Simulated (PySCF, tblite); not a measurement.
H₁₁NOSi₄.
SMILES: `[SiH3]N[SiH2]O[SiH2][SiH3]`

Jobs on this species (17 atoms, 82 electrons) with PySCF (density fitting) and tblite. Hardware of each: an Arm Neoverse V1 with one thread, shared host. The host was shared with other jobs, so the times are rough.

```tsv
level and settings	work	basis functions	SCF cycles	wall time
PBE0/pcSseg-1	shieldings, charges and field gradients, density and orbital grids written	185	?	?
GFN2-xTB	Hessian by finite differences	–	–	–
GFN2-xTB	L-BFGS relaxation	–	–	–
CAM-B3LYP/def2-SVPD	8 singlets by full TDDFT, 3 Tamm–Dancoff triplets, polarisability, density and orbital grids written	227	?	?
```

Problem. Fill in the missing figures.

Solution. 
- PBE0/pcSseg-1; shieldings, charges and field gradients, density and orbital grids written: 43 s, 13 SCF cycles
- CAM-B3LYP/def2-SVPD; 8 singlets by full TDDFT, 3 Tamm–Dancoff triplets, polarisability, density and orbital grids written: 78 s, 13 SCF cycles

***

Species: C6H6F3P.
SMILES: `C/C=C/P1C=C1C(F)(F)F`

Jobs on this species (16 atoms, 84 electrons) with PySCF (density fitting) and tblite. Hardware of each: an Arm Neoverse V1 with one thread (shared host). The host was shared with other jobs, so the times are rough.

| level and settings | work | basis functions | SCF cycles | wall time |
| --- | --- | --- | --- | --- |
| GFN2-xTB | Hessian by finite differences | – | – | – |
| GFN2-xTB | L-BFGS relaxation | – | – | – |
| PBE0/pcSseg-1 | shieldings, ring-centre shieldings, charges and field gradients | 207 | ? | ? |

Q: Fill in the missing figures.

A: 
- PBE0/pcSseg-1; shieldings, ring-centre shieldings, charges and field gradients: 35 s, 14 SCF cycles

***

C5H11BN2Se.
SMILES: `C=CC[B@@H-](N)[N+]#CC[SeH]`

Jobs on this species (20 atoms, 94 electrons) with PySCF (density fitting) and tblite. Hardware of each: one thread of an Intel Xeon at 2.70 GHz, shared host. The host was shared with other jobs, so the times are rough.

```tsv
level and settings	work	basis functions	SCF cycles	wall time
GFN2-xTB	L-BFGS relaxation	–	–	–
GFN2-xTB	Hessian by finite differences	–	–	–
PBE0/pcSseg-1	shieldings, charges and field gradients	232	14	1.7 min
```

Question: Fill in the missing figures.

Answer: 

***

C5H9N3Si.
SMILES: `C=CCN1N=CC([SiH3])=N1`

Jobs on this species (18 atoms, 74 electrons) with PySCF (density fitting) and tblite. Hardware of each: Intel Xeon Platinum 8488C, one thread (shared host). Other jobs ran on the host; a repeat could differ by tens of per cent or more.

| level and settings | work | basis functions | SCF cycles | wall time |
| --- | --- | --- | --- | --- |
| GFN2-xTB | L-BFGS relaxation | – | – | – |
| PBE0/pcSseg-1 | shieldings, ring-centre shieldings, charges and field gradients | 205 | ? | ? |
| GFN2-xTB | Hessian by finite differences | – | – | – |

Question: Fill in the missing figures.

Answer: 
- PBE0/pcSseg-1; shieldings, ring-centre shieldings, charges and field gradients: 38 s, 14 SCF cycles
